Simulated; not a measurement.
Reactions of `C[SiH2][Se][SiH3]`.

Isolated molecules relaxed with PBE0-D4/def2-TZVP; ΔE leaves out vibrations. CCSD(T)/CBS is the MP2 limit (def2-TZVPP, def2-QZVPP) plus CCSD(T) − MP2 in def2-TZVPP, frozen cores. This one scheme is used for every species. Functionals use def2-TZVPP. B3LYP here is the variant with VWN-RPA as its local correlation; programs differ in this. No spin–orbit coupling; open shells (•) take unrestricted orbitals. For Se outer-core shells are correlated without core-valence functions, which leaves a few kJ/mol of doubt a bond. Scalar relativity is left out up to krypton. One conformer a species, not always the lowest.

```json
{"reaction": "`C[SiH2][Se][SiH3]` → `[CH3]`• + `[SiH2][Se][SiH3]`•", "HF/CBS(def2) (kJ/mol)": "274", "B3LYP-D4 (kJ/mol)": "365", "CCSD/CBS(def2) (kJ/mol)": "380", "r2SCAN-D4 (kJ/mol)": "355"}
{"reaction": "`C[SiH2][Se][SiH3]` + BH₃ → `B[Se][SiH2]C` + SiH₄", "HF/CBS(def2) (kJ/mol)": "-18", "B3LYP-D4 (kJ/mol)": "-31", "CCSD/CBS(def2) (kJ/mol)": "-28", "r2SCAN-D4 (kJ/mol)": "-36"}
{"reaction": "`C[SiH2][Se][SiH3]` + `OC(F)(F)F` → `C[SiH2]OC(F)(F)F` + `[SiH3][SeH]`", "HF/CBS(def2) (kJ/mol)": "-44", "B3LYP-D4 (kJ/mol)": "-27", "CCSD/CBS(def2) (kJ/mol)": "-25", "r2SCAN-D4 (kJ/mol)": "-23"}
{"reaction": "`C[SiH2][Se][SiH3]` + `C#CCCC` → `C#CC[SiH2]C` + `CC[Se][SiH3]`", "HF/CBS(def2) (kJ/mol)": "82", "B3LYP-D4 (kJ/mol)": "72", "CCSD/CBS(def2) (kJ/mol)": "78", "r2SCAN-D4 (kJ/mol)": "75"}
{"reaction": "`C[SiH2][Se][SiH3]` → `C[SiH2][Se]`• + `[SiH3]`•", "HF/CBS(def2) (kJ/mol)": "230", "B3LYP-D4 (kJ/mol)": "328", "CCSD/CBS(def2) (kJ/mol)": "343", "r2SCAN-D4 (kJ/mol)": "328"}
{"reaction": "`C[SiH2][Se][SiH3]` + `N[SiH3]` → `N[SiH2][Se][SiH3]` + `C[SiH3]`", "HF/CBS(def2) (kJ/mol)": "-7", "B3LYP-D4 (kJ/mol)": "-9", "CCSD/CBS(def2) (kJ/mol)": "-8", "r2SCAN-D4 (kJ/mol)": "-11"}
{"reaction": "`C[SiH2][Se][SiH3]` + `BB1CO1` → `[SiH3]B1CO1` + `B[Se][SiH2]C`", "HF/CBS(def2) (kJ/mol)": "-6", "B3LYP-D4 (kJ/mol)": "-15", "CCSD/CBS(def2) (kJ/mol)": "-18", "r2SCAN-D4 (kJ/mol)": "-16"}
{"reaction": "`C[SiH2][Se][SiH3]` + `C[SiH](S)Cl` → `C[SiH2]S[SiH](C)Cl` + `[SiH3][SeH]`", "HF/CBS(def2) (kJ/mol)": "5", "B3LYP-D4 (kJ/mol)": "-2", "CCSD/CBS(def2) (kJ/mol)": "2", "r2SCAN-D4 (kJ/mol)": "0"}
{"reaction": "`C[SiH2][Se][SiH3]` + `C#CCCCl` → `C#C[Se][SiH3]` + `C[SiH2]CCCl`", "HF/CBS(def2) (kJ/mol)": "104", "B3LYP-D4 (kJ/mol)": "92", "CCSD/CBS(def2) (kJ/mol)": "99", "r2SCAN-D4 (kJ/mol)": "95"}
{"reaction": "`C[SiH2][Se][SiH3]` + ethanol → `CCO[SiH2]C` + `[SiH3][SeH]`", "HF/CBS(def2) (kJ/mol)": "-46", "B3LYP-D4 (kJ/mol)": "-28", "CCSD/CBS(def2) (kJ/mol)": "-26", "r2SCAN-D4 (kJ/mol)": "-24"}
```

Q: Give the CCSD(T)/CBS values in the same order. (Best estimate.)

A: The calculation gave: 388, -31, -22, 77, 354, -8, -21, 1, 97, -23 kJ/mol.

Largest T1 diagnostic: 0.016, for `BB1CO1`.

Wall times of runs on species here (4 to 15 atoms): PBE0-D4/def2-TZVPP single point (26 runs), 0.35 to 11 s each on 2 to 4 threads, plus one NVIDIA H100 GPU for 2 of the runs; r2SCAN-D4/def2-TZVPP single point (26 runs), 0.9 to 24 s each on 2 to 4 threads, plus one NVIDIA H100 GPU for 2 of the runs; CCSD(T)/def2-QZVPP single point (5 runs), 4.6 to 49 s each on 2 to 4 threads; PBE0-D4/def2-TZVP relaxation (26 runs), 1.4 s to 2.7 min each on 2 to 4 threads, plus one NVIDIA H100 GPU for 2 of the runs; CCSD(T)/def2-TZVPP single point (26 runs), 0.85 s to 11 min each on 2 to 4 threads, plus one NVIDIA H100 GPU for 2 of the runs; PBE0-D4/def2-TZVP vibrational analysis (19 runs), 3.1 s to 4.2 min each on 2 to 4 threads. They ran on various AMD EPYC and Arm Neoverse processors (where recorded). Some hosts and some GPUs were shared, and the program was a development build.
